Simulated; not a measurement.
Two members of one family (Series CuX(PH3)), computed with an electronic-structure code in the gas phase. The two geometries come from different levels. Binding counts from free atoms in the multiplicity of their measured ground term, without zero-point energy. Names give formal oxidation states. A dash marks a value that wasn't run or was left out as unsound. The structures are stationary points that may keep the symmetry of their start.

First: Cu(PH3)Me (singlet, charge 0, r2SCAN-D4/def2-TZVP geometry).

```xyz
9

Cu    0.1965   -0.0881    0.0345
P    -1.7837    0.7251   -0.3216
H    -2.3557    0.6614   -1.6130
H    -2.0320    2.0964   -0.0877
H    -2.8975    0.2219    0.3890
C     1.9450   -0.7943    0.3504
H     2.2719   -0.6015    1.3780
H     2.6831   -0.3424   -0.3223
H     1.9725   -1.8784    0.1926
```

```
              level  HOMO (eV)  LUMO (eV)  gap (eV)  vertical IE (eV)  binding per atom (eV)
    PBE-D4/def2-SVP      -4.59      -0.91      3.68                 –                   3.12
   PBE-D4/def2-TZVP      -4.89      -1.36      3.53              8.05                   3.08
r2SCAN-D4/def2-TZVP      -4.95      -1.15      3.79              7.90                   3.07
 B3LYP-D4/def2-TZVP      -5.72      -0.73      4.98                 –                   3.05
  PBE0-D4/def2-TZVP      -5.86      -0.51      5.35              7.88                   3.02
```

Metal–donor distances: 1 × P 2.17 Å, 1 × C 1.91 Å.

Second: Cu(PH3)(vinyl) (singlet, charge 0, r2SCAN-D4/def2-SVP geometry).

```xyz
10

Cu   -0.069   -0.380   -0.096
P     0.821   -1.325   -1.851
H     0.490   -0.871   -3.159
H     0.611   -2.712   -2.091
H     2.233   -1.330   -2.024
C    -0.837    0.442    1.425
C    -0.640    1.724    1.791
H    -1.504   -0.127    2.098
H    -0.001    2.412    1.220
H    -1.105    2.168    2.687
```

Question: Estimate how these quantities change from the first to the second (second minus first).

Answer: 
```tsv
level	Δ HOMO (eV)	Δ LUMO (eV)	Δ gap (eV)	Δ vertical IE (eV)	Δ binding per atom (eV)
PBE-D4/def2-SVP	-0.10	-0.28	-0.17	–	0.38
PBE-D4/def2-TZVP	-0.10	-0.25	-0.15	-0.07	0.37
r2SCAN-D4/def2-TZVP	-0.12	-0.27	-0.14	-0.01	0.33
B3LYP-D4/def2-TZVP	-0.19	-0.23	-0.05	–	0.33
PBE0-D4/def2-TZVP	-0.17	-0.24	-0.06	0.06	0.35
```

Metal–donor distances: 1 × P 2.18 Å, 1 × C 1.89 Å.

Wall times: PBE-D4/def2-SVP single point (2 runs, 9 to 10 atoms), 1.1 to 1.2 s each on 2 to 4 threads; B3LYP-D4/def2-TZVP single point (2 runs, 9 to 10 atoms), 2.8 to 2.9 s each on 2 to 4 threads; PBE-D4/def2-TZVP single point (5 runs, 9 to 10 atoms), 2 to 9.5 s each on 2 to 4 threads; PBE0-D4/def2-TZVP single point (5 runs, 9 to 10 atoms), 2.7 to 17 s each on 2 to 4 threads; r2SCAN-D4/def2-TZVP single point (5 runs, 9 to 10 atoms), 4.2 to 23 s each on 2 to 4 threads; r2SCAN-D4/def2-TZVP relaxation (9 atoms), 13 s on 2 threads; r2SCAN-D4/def2-SVP relaxation (10 atoms), 20 s on 4 threads. They ran on Arm Neoverse V1 or Arm Neoverse V2. This isn't a like-for-like benchmark. The hosts were shared with other jobs. The program was a development build.
